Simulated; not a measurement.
Consider the formal hydrolysis of a C–C bond: `[SiH3]SCC=S` + H₂O → `OCS[SiH3]` + `C=S`.

Program: an electronic-structure code. Geometries: PBE0-D4/def2-TZVP. ΔE: electronic, gas phase. CCSD(T)/CBS is the MP2 limit (def2-TZVPP, def2-QZVPP) plus CCSD(T) − MP2 in def2-TZVPP, frozen cores. This one scheme is used for every species. Functionals use def2-TZVPP. HSE06 is defined as in plane-wave codes. Each species was taken in one conformer, which may not be the lowest.

(1) Is it downhill or uphill in electronic energy at CCSD(T)/CBS, and by how much? (An estimate is asked.)

(2) What do these levels give: PBE0-D4, HSE06-D4, ωB97M-V, r2SCAN, BHLYP, CCSD/CBS(def2)? (An estimate is asked.)

Largest T1 diagnostic among the species: 0.016.

## Answers

(1) The calculation gave: Uphill: ΔE = +77.9 kJ/mol.

(2) The calculation gave: PBE0-D4 75.3, HSE06-D4 75.2, ωB97M-V 69.5, r2SCAN 71.0, BHLYP 60.3, CCSD/CBS(def2) 74.5 kJ/mol.

From BLYP to BHLYP (50 % exact exchange), in def2-TZVPP and without D4, ΔE moves by +4.4 kJ/mol. In def2-TZVPP, CCSD(T) changes the Hartree–Fock value by +19.4 kJ/mol (the triples alone add +3.4 kJ/mol) and MP2 changes it by +33.1 kJ/mol. The D4 term adds +12.9 kJ/mol with B3LYP and +7.2 kJ/mol with PBE0; it sums over pairs of atoms, weighted by their polarisabilities, and B3LYP, whose exchange is more repulsive, gets the larger term.

B3LYP here is the variant with VWN-RPA as its local correlation; programs differ in this.

Wall times of runs on species here (3 to 11 atoms): PBE0-D4/def2-TZVPP single point (4 runs), 0.2 to 4.3 s each; wB97M-V/def2-TZVPP single point (4 runs), 0.55 to 17 s each; MP2/def2-QZVPP single point (2 runs), 29 to 31 s each; PBE0-D4/def2-TZVP vibrational analysis (4 runs), 0.8 s to 4 min each. They ran on 2 to 4 threads of Arm Neoverse V1 (where recorded). Some hosts were shared with other jobs. The program was a development build.
